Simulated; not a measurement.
Reactions of C₅H₅F₅O₃Ti (`CC1=CC(C(F)(F)F)=[O+][Ti-]([OH])([F])([F])[O]1`).

Computed with an electronic-structure code on PBE0-D4/def2-TZVP structures; ΔE is electronic, products minus reactants. CCSD(T)/CBS adds triple-zeta CCSD(T) − MP2 to the extrapolated MP2 energy (def2 sets, frozen cores). This one scheme is used for every species. DFT in def2-TZVPP. B3LYP here is the variant with VWN-RPA as its local correlation; programs differ in this. def2 core potentials past Kr. For Br, In, Se, Ti outer-core shells are correlated without core-valence functions, which leaves a few kJ/mol of doubt a bond. Scalar relativity is left out up to krypton. Each species was taken in one conformer, which may not be the lowest.

```
                                                                                                                                                     reaction  B3LYP-D4 (kJ/mol)  HF/CBS(def2) (kJ/mol)  CCSD(T)/CBS(def2) (kJ/mol)
                                 `CC1=CC(C(F)(F)F)=[O+][Ti-]([OH])([F])([F])[O]1` + `OB(O)Br` → `CC1=CC(C(F)(F)F)=[O+][Ti-]([OH])([OH])([F])[O]1` + `OB(F)Br`                 36                     44                          33
                      `CC1=CC(C(F)(F)F)=[O+][Ti-]([OH])([F])([F])[O]1` + `Cl[SiH](Cl)Cl` → `CC1=CC(C(F)(F)F)=[O+][Ti-]([OH])([F])([Cl])[O]1` + `F[SiH](Cl)Cl`                -29                    -33                         -33
                    `CC1=CC(C(F)(F)F)=[O+][Ti-]([OH])([F])([F])[O]1` + `[CH3][InH][Br]` → `CC1=CC(C(F)(F)F)=[O+][Ti-]([CH3])([F])([F])[O]1` + `[OH][InH][Br]`                101                    101                          94
               `CC1=CC(C(F)(F)F)=[O+][Ti-]([OH])([F])([F])[O]1` + `CO[SiH]([SiH3])Cl` → `CC1=CC(C(F)(F)F)=[O+][Ti-]([F])([F])([Cl])[O]1` + `CO[SiH](O)[SiH3]`                -17                    -19                         -15
  `CC1=CC(C(F)(F)F)=[O+][Ti-]([OH])([F])([F])[O]1` + `[F][Ti]([Cl])([Cl])[Cl]` → `[OH][Ti]([F])([F])[F]` + `CC1=CC(C(F)(F)F)=[O+][Ti-]([Cl])([Cl])([Cl])[O]1`                  4                     14                           7
`CC1=CC(C(F)(F)F)=[O+][Ti-]([OH])([F])([F])[O]1` + `[OH][Ti]([F])([Cl])[SeH]` → `[OH][Ti]([F])([F])[SeH]` + `CC1=CC(C(F)(F)F)=[O+][Ti-]([OH])([F])([Cl])[O]1`                  3                      5                           6
`CC1=CC(C(F)(F)F)=[O+][Ti-]([OH])([F])([F])[O]1` + `[OH][Ti]([OH])([OH])[OH]` → `CC1=CC(C(F)(F)F)=[O+][Ti-]([OH])([OH])([OH])[O]1` + `[OH][Ti]([OH])([F])[F]`                 -4                      1                          -4
                                             `CC1=CC(C(F)(F)F)=[O+][Ti-]([OH])([F])([F])[O]1` + CH₄ → `CC1=CC(C(F)(F)F)=[O+][Ti-]([CH3])([F])([F])[O]1` + H₂O                150                    153                         139
    `CC1=CC(C(F)(F)F)=[O+][Ti-]([OH])([F])([F])[O]1` + `C#[C][Ti]([F])([F])[F]` → `C#[C][Ti]([OH])([F])[F]` + `CC1=CC(C(F)(F)F)=[O+][Ti-]([F])([F])([F])[O]1`                 -5                    -11                          -7
    `CC1=CC(C(F)(F)F)=[O+][Ti-]([OH])([F])([F])[O]1` + `[F][Ti]([F])([Cl])[Cl]` → `CC1=CC(C(F)(F)F)=[O+][Ti-]([F])([F])([F])[O]1` + `[OH][Ti]([F])([Cl])[Cl]`                 -8                    -15                          -9
```

Largest T1 diagnostic: 0.024, for `[F][Ti]([Cl])([Cl])[Cl]`.

Wall times of runs on species here (3 to 21 atoms): PBE0-D4/def2-TZVPP single point (28 runs), 0.2 to 7.5 s each on 2 to 11 threads, plus one NVIDIA H100 GPU for 8 of the runs; B3LYP-D4/def2-TZVPP single point (28 runs), 0.25 to 12 s each on 2 to 11 threads, plus one NVIDIA H100 GPU for 8 of the runs; PBE0-D4/def2-TZVP relaxation (28 runs), 0.8 to 91 s each on 2 to 11 threads, plus one NVIDIA H100 GPU for 11 of the runs; PBE0-D4/def2-TZVP vibrational analysis (18 runs), 0.8 s to 4.1 min each on 2 to 4 threads, plus one NVIDIA H100 GPU for one of the runs; CCSD(T)/def2-TZVPP single point (28 runs), 0.3 s to 5.9 min each on 2 to 11 threads, plus one NVIDIA H100 GPU for 11 of the runs. They ran on various AMD EPYC, Arm Neoverse and Intel Xeon processors (where recorded). Some hosts and some GPUs were shared with other jobs. The program was a development build.
